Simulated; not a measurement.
Trial structure: Ga2O3, start arrangement: trapezoid, atoms in the order Ga-O-O-Ga-O.

```xyz
5

Ga    -1.6984    -0.5910     0.0000
O     -0.8492     0.8866     0.0000
O      0.0000    -0.5910     0.0000
Ga     0.8492     0.8866     0.0000
O      1.6984    -0.5910     0.0000
```
Charge 0, spin multiplicity 1.

Q: Where does a relaxation with PBE-D3(BJ)/def2-TZVP, restricted take it?

A: After 15 energy evaluations the energy has fallen by 156.4 kcal/mol and the network of the start is kept, and the end is planar, 5 bonds (1 Ga with 2 neighbours, 1 Ga with 3 neighbours, 1 O with 1 neighbour, 2 O with 2 neighbours), SMILES [O][Ga]1[O][Ga][O]1. The end point (Cs): minimum.

Final geometry:
```xyz
5

Ga    -1.7994    -0.2629     0.0001
O     -0.8743     1.3104     0.0001
O     -0.4125    -1.4081     0.0000
Ga     0.6852     0.1942    -0.0003
O      2.4010     0.1666     0.0001
```

Another start of this set ends 16.4 kcal/mol lower at this level (a bent chain O–Ga–O–Ga–O; C2v). The multiplicity was held at 1; other spin states were not compared, and one may lie lower. Bonds are judged by distance (1.2 times the sum of covalent radii, 1.32 for bridging hydrogen, 1.5 where pieces are held stiffly; atoms across a flat four-ring of two O, N, S or halogen bridges, and doubly bridged s-block atoms, are not joined).
